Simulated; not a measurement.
CH6Cl2Si2, SMILES `[SiH3]C([SiH3])(Cl)Cl`, relaxed with RKS PBE-D4/def2-SVP in the Gaussian-basis code of the program from a rough embedded geometry. The force threshold is 0.03 eV/Å; the program also tests the step.

Charge 0, multiplicity 1.

Start:

```xyz
11

Si   -0.274   -0.138   -1.436
C     0.161   -0.731    0.205
Si    0.104    0.735    1.268
Cl   -0.983   -1.950    0.851
Cl    1.780   -1.448    0.216
H    -0.272   -1.327   -2.459
H    -1.623    0.425   -1.526
H     0.686    0.814   -1.986
H     1.133    1.801    0.850
H     0.493    0.421    2.698
H    -1.204    1.397    1.318
```

By how much does the energy fall, and how many steps does the optimiser take? (An estimate is asked.)

The calculation gave: 13.85 kcal/mol, in 4 steps.

Which bonds change most? (Estimate.)

Computed: Si1–C2 from 1.798 to 1.917 Å; C2–Si3 from 1.811 to 1.917 Å; Si1–H6 from 1.568 to 1.499 Å; C2–Cl5 from 1.771 to 1.821 Å.

Give the relaxed structure. (Best estimate.)

The calculation gave: 
```xyz
11

Si   -0.300   -0.218   -1.625
C     0.149   -0.633    0.192
Si    0.158    0.822    1.441
Cl   -1.070   -1.849    0.787
Cl    1.823   -1.351    0.185
H    -0.249   -1.484   -2.426
H    -1.681    0.373   -1.651
H     0.694    0.782   -2.145
H     1.162    1.840    0.979
H     0.530    0.284    2.791
H    -1.214    1.433    1.471
```
